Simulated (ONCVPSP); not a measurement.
**Pseudopotential generation for aluminium (Al): ONCV, PBEsol, scalar-relativistic.**

The input file (ONCVPSP 4.0.1):

```
# ATOM AND REFERENCE CONFIGURATION
# atsym  z   nc   nv     iexc    psfile
  Al 13.00    3    2  -116133      upf
#
#   n    l    f
    1    0    2.00
    2    0    2.00
    2    1    6.00
    3    0    1.75
    3    1    1.25
#
# PSEUDOPOTENTIAL AND OPTIMIZATION
# lmax
    2
#
#   l,   rc,      ep,       ncon, nbas, qcut
    0    2.15    0.00    3    8    3.00
    1    2.25    0.00    4    8    3.10
    2    1.70    0.30    4    8    5.30
#
# LOCAL POTENTIAL
# lloc, lpopt,  rc(5),   dvloc0
    4    5    1.35    6.00
#
# VANDERBILT-KLEINMAN-BYLANDER PROJECTORs
# l, nproj, debl
    0    2    2.00
    1    2    2.60
    2    2    2.10
#
# MODEL CORE CHARGE
# icmod, fcfact, rcfact
    1    0.75    0.00
#
# LOG DERIVATIVE ANALYSIS
# epsh1, epsh2, depsh
   -2.00    5.00    0.02
#
# OUTPUT GRID
# rlmax, drl
    6.00    0.01
#
# TEST CONFIGURATIONS
# ncnf
    4
# nvcnf
#   n    l    f
    2
    3    0    2.00
    3    1    1.00
#
    2
    3    0    2.00
    3    1    0.00
#
    2
    3    0    1.00
    3    1    0.00
#
    2
    3    0    1.00
    3    1    2.00
#
```

Command:

```bash
oncvpsp.x < Al.dat > Al.out
```

Output (shortened: citation, most of the input echo, consistency checks and plot data are left out):

```
ONCVPSP  (Optimized Norm-Conservinng Vanderbilt PSeudopotential)
scalar-relativistic version 4.0.1

#   n    l    f        energy (Ha)
    1    0    2.00    -5.5429703E+01
    2    0    2.00    -3.9806938E+00
    2    1    6.00    -2.5727945E+00
    3    0    1.75    -2.9152162E-01
    3    1    1.25    -1.0505127E-01

Reference configufation results
  iterations    25
  all-electron total energy (Ha)   -2.42149722D+02

Begin loop to  construct optimized pseudo wave functions
and semi-local pseudopoentials for all angular momenta

   Wellstate for l =  0  n =  5
     eigenvalue =   1.7085
     asymptotic potential =   2.2085
     half-point radius =  4.3134

Calculating optimized projector #   1

 for l=   0

    Fraction of norm inside rc  0.396985
    Optimizing pswf for qcut=   3.01 a_B^-1,  ecut=   4.52 Ha
    Residual kinetic energy error=  7.86D-04 Ha

    Energy error per electron        Cutoff
         Ha          eV             Ha
         0.01000     0.27211        2.38
         0.00100     0.02721        4.33
         0.00010     0.00272       27.48
         0.00001     0.00027       56.24

Calculating optimized projector #   2

 for l=   0

    Fraction of norm inside rc  0.134773
    Optimizing pswf for qcut=   3.01 a_B^-1,  ecut=   4.52 Ha
    Residual kinetic energy error=  2.34D-02 Ha

    Energy error per electron        Cutoff
         Ha          eV             Ha
         0.01000     0.27211        5.21
         0.00100     0.02721       15.69
         0.00010     0.00272       50.14
         0.00001     0.00027       69.79

   Wellstate for l =  1  n =  5
     eigenvalue =   2.4949
     asymptotic potential =   2.9949
     half-point radius =  3.7973

Calculating optimized projector #   1

 for l=   1

    Fraction of norm inside rc  0.226222
    Optimizing pswf for qcut=   3.11 a_B^-1,  ecut=   4.83 Ha
    Residual kinetic energy error=  7.83D-05 Ha

    Energy error per electron        Cutoff
         Ha          eV             Ha
         0.01000     0.27211        1.25
         0.00100     0.02721        2.10
         0.00010     0.00272        4.05
         0.00001     0.00027       20.61

Calculating optimized projector #   2

 for l=   1

    Fraction of norm inside rc  0.185039
    Optimizing pswf for qcut=   3.11 a_B^-1,  ecut=   4.83 Ha
    Residual kinetic energy error=  1.16D-02 Ha

    Energy error per electron        Cutoff
         Ha          eV             Ha
         0.01000     0.27211        5.82
         0.00100     0.02721        9.72
         0.00010     0.00272       27.60
         0.00001     0.00027       47.47

   Wellstate for l =  2  n =  3
     eigenvalue =   0.3000
     asymptotic potential =   0.8000
     half-point radius =  4.3857

   Wellstate for l =  2  n =  5
     eigenvalue =   2.4000
     asymptotic potential =   2.9000
     half-point radius =  3.9830

Calculating optimized projector #   1

 for l=   2

    Fraction of norm inside rc  0.106152
    Optimizing pswf for qcut=   5.29 a_B^-1,  ecut=  14.01 Ha
    Residual kinetic energy error=  3.12D-04 Ha

    Energy error per electron        Cutoff
         Ha          eV             Ha
         0.01000     0.27211        6.14
         0.00100     0.02721       11.43
         0.00010     0.00272       25.78
         0.00001     0.00027       74.62

Calculating optimized projector #   2

 for l=   2

    Fraction of norm inside rc  0.167757
    Optimizing pswf for qcut=   5.29 a_B^-1,  ecut=  14.01 Ha
    Residual kinetic energy error=  8.47D-03 Ha

    Energy error per electron        Cutoff
         Ha          eV             Ha
         0.01000     0.27211       13.54
         0.00100     0.02721       19.95
         0.00010     0.00272       55.48
         0.00001     0.00027       92.82

Construct Vanderbilt / Kleinmman-Bylander projectors

B matrix Hermiticity error, ll=   0
   1   2   -6.8165E-05

  Orthonormal projector coefficients  2.6024E+00  1.1393E+00

B matrix Hermiticity error, ll=   1
   1   2   -6.0363E-05

  Orthonormal projector coefficients  4.3914E+00  3.8557E-01

B matrix Hermiticity error, ll=   2
   1   2   -3.7662E-05

  Orthonormal projector coefficients -5.5899E+00 -1.3436E+00

Model core correction analysis
  based on d2Exc/dn_idn_j

d2excae - all-electron derivatives

   -2.149804D-02   -1.061504D-02
   -1.125736D-02   -5.699397D-03

d2excps - pseudofunction derivatives with no core correction

   -2.447578D-02   -1.193938D-02
   -1.251549D-02   -6.292473D-03

rms 2nd derivative error    1.771685E-03

Polynomial model core charge

d2excps - pseudofunction derivatives with core correction

   -2.072007D-02   -1.062780D-02
   -1.126953D-02   -5.848553D-03

rms 2nd derivative error    3.961662E-04

Pseudoatom total energy   -1.906998

Diagnostic tests using Vanderbilt-Kleinman-Bylander pseudopotentials
  1 or more projectors used as specified by nproj input data

   l    rcore       rmatch      e in        delta e   norm test  slope test

   0   2.1584173   2.2239515  -0.2915216   0.0000463   1.0000726   1.0013077
   0   2.1584173   2.2239515   1.7084784   0.0000897   1.0000258   1.0000258

   1   2.2507190   2.3190557  -0.1050513   0.0000003   1.0000112   1.0000055
   1   2.2507190   2.3190557   2.4949487   0.0000276   1.0000886   1.0000886

   2   1.7092837   1.7611813   0.3000000   0.0000076   1.0000335   1.0000335
   2   1.7092837   1.7611813   2.4000000   0.0000015   1.0001334   1.0001334

 Testing for bound ghosts
   n   l    E NL Schr. Eq   E Basis Diag.   E Cutoff

   1   0       -0.291475       -0.288409     55.97

   2   1       -0.105051       -0.091937     59.32

 Testing for highly-localized positive-energy ghosts
       l    <radius>/rc     E Basis Diag.   E Cutoff

Test configuration 0

   n   l     f        eae           eps        diff
   1   0  2.0000  -55.42970335
   2   0  2.0000   -3.98069377
   2   1  6.0000   -2.57279447
   3   0  1.7500   -0.29152162   -0.29147531    4.63D-05
   3   1  1.2500   -0.10505127   -0.10505099    2.83D-07

    Total energies and differences
      AE_ref= -2.42149722D+02  AE_tst= -2.42149722D+02  dif=  0.00D+00
      PS_ref= -1.90699790D+00  PS_tst= -1.90699790D+00  dif= -1.33D-15
      PSP excitation error=  1.33D-15

Test configuration 1

   n   l     f        eae           eps        diff
   1   0  2.0000  -55.41186529
   2   0  2.0000   -3.96331035
   2   1  6.0000   -2.55552771
   3   0  2.0000   -0.28352285   -0.28332928    1.94D-04
   3   1  1.0000   -0.09884027   -0.09887361   -3.33D-05

    Total energies and differences
      AE_ref= -2.42149722D+02  AE_tst= -2.42196117D+02  dif= -4.64D-02
      PS_ref= -1.90699790D+00  PS_tst= -1.95335947D+00  dif= -4.64D-02
      PSP excitation error= -3.34D-05

Test configuration 2

   n   l     f        eae           eps        diff
   1   0  2.0000  -55.72368339
   2   0  2.0000   -4.26961474
   2   1  6.0000   -2.86222184
   3   0  2.0000   -0.54295255   -0.54245378    4.99D-04

    Total energies and differences
      AE_ref= -2.42149722D+02  AE_tst= -2.41985320D+02  dif=  1.64D-01
      PS_ref= -1.90699790D+00  PS_tst= -1.74257623D+00  dif=  1.64D-01
      PSP excitation error= -1.95D-05

Test configuration 3

   n   l     f        eae           eps        diff
   1   0  2.0000  -56.18811980
   2   0  2.0000   -4.72014152
   2   1  6.0000   -3.31272871
   3   0  1.0000   -0.86914416   -0.87018892   -1.04D-03

    Total energies and differences
      AE_ref= -2.42149722D+02  AE_tst= -2.41280807D+02  dif=  8.69D-01
      PS_ref= -1.90699790D+00  PS_tst= -1.03797496D+00  dif=  8.69D-01
      PSP excitation error= -1.07D-04

Test configuration 4

   n   l     f        eae           eps        diff
   1   0  2.0000  -55.48069377
   2   0  2.0000   -4.03044395
   2   1  6.0000   -2.62216816
   3   0  1.0000   -0.31350631   -0.31406328   -5.57D-04
   3   1  2.0000   -0.12214387   -0.12211347    3.04D-05

    Total energies and differences
      AE_ref= -2.42149722D+02  AE_tst= -2.42007998D+02  dif=  1.42D-01
      PS_ref= -1.90699790D+00  PS_tst= -1.76507610D+00  dif=  1.42D-01
      PSP excitation error= -1.98D-04
```

The run took about 4.1 s on one core of a shared server CPU.
